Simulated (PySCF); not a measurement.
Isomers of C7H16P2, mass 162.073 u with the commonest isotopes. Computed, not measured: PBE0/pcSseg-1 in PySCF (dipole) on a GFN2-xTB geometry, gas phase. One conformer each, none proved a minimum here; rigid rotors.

Question: Order these by rotational constant B, largest first.
A. `[CH2:1]=[P:2]1([CH2:3][CH3:4])[CH2:5][CH2:6][PH:7][CH2:8][CH2:9]1` with C1–P2–C3–C4 180°, C1–P2–C5–C6 -54°, P2–C5–C6–P7 -71°, C5–C6–P7–C8 69°, C6–P7–C8–C9 -69°
B. `[CH2:1]=[P:2]1([P:3]([CH3:4])[CH3:5])[C@@H:6]([CH3:7])[C@@H:8]1[CH3:9]` with C1–P2–P3–C4 -59°
C. `[PH2:1][CH2:2][P:3]1[CH2:4][CH2:5][CH2:6][CH2:7][CH2:8][CH2:9]1` with H–P1–C2–P3 48° and -44°, P1–C2–P3–C4 88°, C2–P3–C4–C5 -174°, P3–C4–C5–C6 -37°, C4–C5–C6–C7 -54°, C5–C6–C7–C8 101°
D. `[CH3:1][CH:2]([CH3:3])[P:4]([CH2:5][PH2:6])[CH:7]1[CH2:8][CH2:9]1` with C1–C2–P4–C5 175°, C2–P4–C5–P6 -39°, P4–C5–P6–H -82° and -173°, C2–P4–C7–C8 -107°
E. `[CH2:1]=[P@@:2]([CH3:3])(/[CH:4]=[CH:5]\[PH:6][CH3:7])[CH2:8][CH3:9]` with C1–P2–C4–C5 -25°, C4–C5–P6–C7 -157°, C1–P2–C8–C9 -49°

Answer: D (1007 MHz), B (866.0 MHz), A (840.6 MHz), C (647.9 MHz), E (630.9 MHz).

Question: Order these by dipole moment, smallest first.
A. `[CH2:1]=[P:2]1([P:3]([CH3:4])[CH3:5])[C@@H:6]([CH3:7])[C@@H:8]1[CH3:9]` with C1–P2–P3–C4 -59°
B. `[CH2:1]=[P:2]1([CH2:3][CH3:4])[CH2:5][CH2:6][PH:7][CH2:8][CH2:9]1` with C1–P2–C3–C4 180°, C1–P2–C5–C6 -54°, P2–C5–C6–P7 -71°, C5–C6–P7–C8 69°, C6–P7–C8–C9 -69°
C. `[CH2:1]=[P@@:2]([CH3:3])(/[CH:4]=[CH:5]\[PH:6][CH3:7])[CH2:8][CH3:9]` with C1–P2–C4–C5 -25°, C4–C5–P6–C7 -157°, C1–P2–C8–C9 -49°
D. `[CH3:1][CH:2]([CH3:3])[P:4]([CH2:5][PH2:6])[CH:7]1[CH2:8][CH2:9]1` with C1–C2–P4–C5 175°, C2–P4–C5–P6 -39°, P4–C5–P6–H -82° and -173°, C2–P4–C7–C8 -107°
E. `[CH3:1][CH2:2][P:3]1[CH2:4][CH2:5][P:6]([CH3:7])[CH2:8][CH2:9]1` with C1–C2–P3–C4 77°, C2–P3–C4–C5 163°, P3–C4–C5–P6 -73°, C4–C5–P6–C7 164°, C5–P6–C8–C9 -64°

Answer: E (0.08 D), D (0.89 D), A (2.01 D), B (2.46 D), C (3.74 D).

Question: Order these by out-of-plane moment Σ m c² = (Ia + Ib − Ic)/2, largest first.
A. `[PH2:1][CH2:2][P:3]1[CH2:4][CH2:5][CH2:6][CH2:7][CH2:8][CH2:9]1` with H–P1–C2–P3 48° and -44°, P1–C2–P3–C4 88°, C2–P3–C4–C5 -174°, P3–C4–C5–C6 -37°, C4–C5–C6–C7 -54°, C5–C6–C7–C8 101°
B. `[CH2:1]=[P:2]1([CH2:3][CH3:4])[CH2:5][CH2:6][PH:7][CH2:8][CH2:9]1` with C1–P2–C3–C4 180°, C1–P2–C5–C6 -54°, P2–C5–C6–P7 -71°, C5–C6–P7–C8 69°, C6–P7–C8–C9 -69°
C. `[CH3:1][CH:2]([CH3:3])[P:4]([CH2:5][PH2:6])[CH:7]1[CH2:8][CH2:9]1` with C1–C2–P4–C5 175°, C2–P4–C5–P6 -39°, P4–C5–P6–H -82° and -173°, C2–P4–C7–C8 -107°
D. `[CH3:1][CH2:2][P:3]1[CH2:4][CH2:5][P:6]([CH3:7])[CH2:8][CH2:9]1` with C1–C2–P3–C4 77°, C2–P3–C4–C5 163°, P3–C4–C5–P6 -73°, C4–C5–P6–C7 164°, C5–P6–C8–C9 -64°
E. `[CH2:1]=[P@@:2]([CH3:3])(/[CH:4]=[CH:5]\[PH:6][CH3:7])[CH2:8][CH3:9]` with C1–P2–C4–C5 -25°, C4–C5–P6–C7 -157°, C1–P2–C8–C9 -49°
F. `[CH2:1]=[P:2]1([P:3]([CH3:4])[CH3:5])[C@@H:6]([CH3:7])[C@@H:8]1[CH3:9]` with C1–P2–P3–C4 -59°

Answer: B (130.75 u·Å²), F (112.71 u·Å²), E (92.37 u·Å²), C (73.49 u·Å²), D (44.07 u·Å²), A (38.09 u·Å²).

```
                      SMILES  point group  Ia (u·Å²)  Ib (u·Å²)  Ic (u·Å²)      κ  μa (D)  μb (D)  μc (D)
       C=[P@@](C)(/C=C\PC)CC           C1     233.17     801.08     849.51  -0.95    2.68    0.32    2.58
             CC(C)P(CP)C1CC1           C1     414.40     501.76     769.19   0.25    0.44    0.70    0.32
              C=P1(CC)CCPCC1           Cs     295.20     601.19     634.89  -0.90    1.80    1.68    0.00
C=P1(P(C)C)[C@@H](C)[C@@H]1C           C1     322.24     583.57     680.39  -0.70    1.28    1.19    0.98
                 PCP1CCCCCC1           C1     219.70     780.00     923.52  -0.89    1.77    0.24    0.79
               CCP1CCP(C)CC1           C1     182.50     793.60     887.96  -0.94    0.08    0.01    0.01
```

Cost: 6 timed runs behind this (PBE0/pcSseg-1 NMR shielding; inputs of 25 atoms) took 92 s to 3.8 min of wall time each (median 2.7 min), on one thread of Arm Neoverse N1 or Arm Neoverse V1 (where recorded). Some hosts were shared with other jobs, which can slow a run.
